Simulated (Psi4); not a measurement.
HO₃W (SMILES [O]=[W](=[O])[OH]), doublet, at a GFN2-xTB geometry (such geometries of metal compounds can be far from the true shape) (the multiplicity is a formal guess) (core potentials on W). Base run: PBE0/def2-TZVPD in Psi4.

Input for Psi4:
```
memory 2 GB

molecule {
0 2
W     0.01456069   -0.01714219    0.01285306
O     1.58355816   -0.43195623   -0.47574771
O    -0.52698380   -0.81194065    1.40841009
O    -0.99842751    1.17544104   -0.88133481
H    -1.54266621    1.81616908   -1.36174677
}

set {
  basis def2-tzvpd
  reference uks
}

energy('pbe0')
print_variables()
```

The base run was repeated with changes; each row names its change, and settings that it needs were set with it.

```tsv
change	ΔE vs base (µEh)	basis functions	orbitals kept	dipole (D)	SCF cycles
base	0.0	172	172	4.84	11
s_tolerance = 1e-4 (with s_orthogonalization canonical)	0.0	172	172	4.84	11
s_tolerance = 1e-6 (with s_orthogonalization canonical)	0.0	172	172	4.84	11
s_orthogonalization = symmetric	0.0	172	172	4.84	11
s_tolerance = 1e-5 (with s_orthogonalization canonical)	0.0	172	172	4.84	11
s_tolerance = 1e-3 (with s_orthogonalization canonical)	158	172	169	4.83	11
s_orthogonalization = partialcholesky	0.0	172	172	4.84	11
puream = off	-2497	196	196	4.84	11
s_tolerance = 1e-2 (with s_orthogonalization canonical)	2508	172	162	4.84	12
```

Open shells are given as the SCF converged; they aren't shown to be the lowest states, and a large step between rows can be another state.
